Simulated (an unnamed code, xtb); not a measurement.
One start relaxed at several levels (xtb for GFN2-xTB, else the unnamed code in def2-TZVP; the unnamed code runs restricted): C2H4OSi2, drawn as C1=C[SiH2]O[Si]1.

```xyz
9

C      0.5133    -0.7394     0.2028
Si     0.3252     0.7431    -0.8593
O     -1.1357     1.5015    -0.3391
Si    -1.7066     0.4852     0.9344
C     -0.4719    -0.8645     1.0726
H      1.3364    -1.4426     0.1347
H      1.4622     1.6538    -0.6617
H      0.2096     0.3433    -2.2692
H     -0.5325    -1.6804     1.7849
```
Charge 0, spin multiplicity 1.

Bonds are judged by distance (1.2 times the sum of covalent radii, 1.32 for bridging hydrogen, 1.5 where pieces are held stiffly; atoms across a flat four-ring of two O, N, S or halogen bridges, and doubly bridged s-block atoms, are not joined).

```tsv
level	first stationary point	lowering from it (kcal/mol)	final structure	point group	C–C bonds (Å)	C–Si bonds (Å)	O–Si bonds (Å)	lowest mode (cm⁻¹)	rough cost (core-s, shared machine)
GFN2-xTB	minimum	0.0	same bonds	Cs	1.335	1.886 to 1.924	1.633 to 1.655	163	-
PBE	minimum	0.0	same bonds	Cs	1.355	1.871 to 1.936	1.681 to 1.687	179	300
PBE0	minimum	0.0	same bonds	Cs	1.345	1.862 to 1.920	1.661 to 1.665	184	500
```
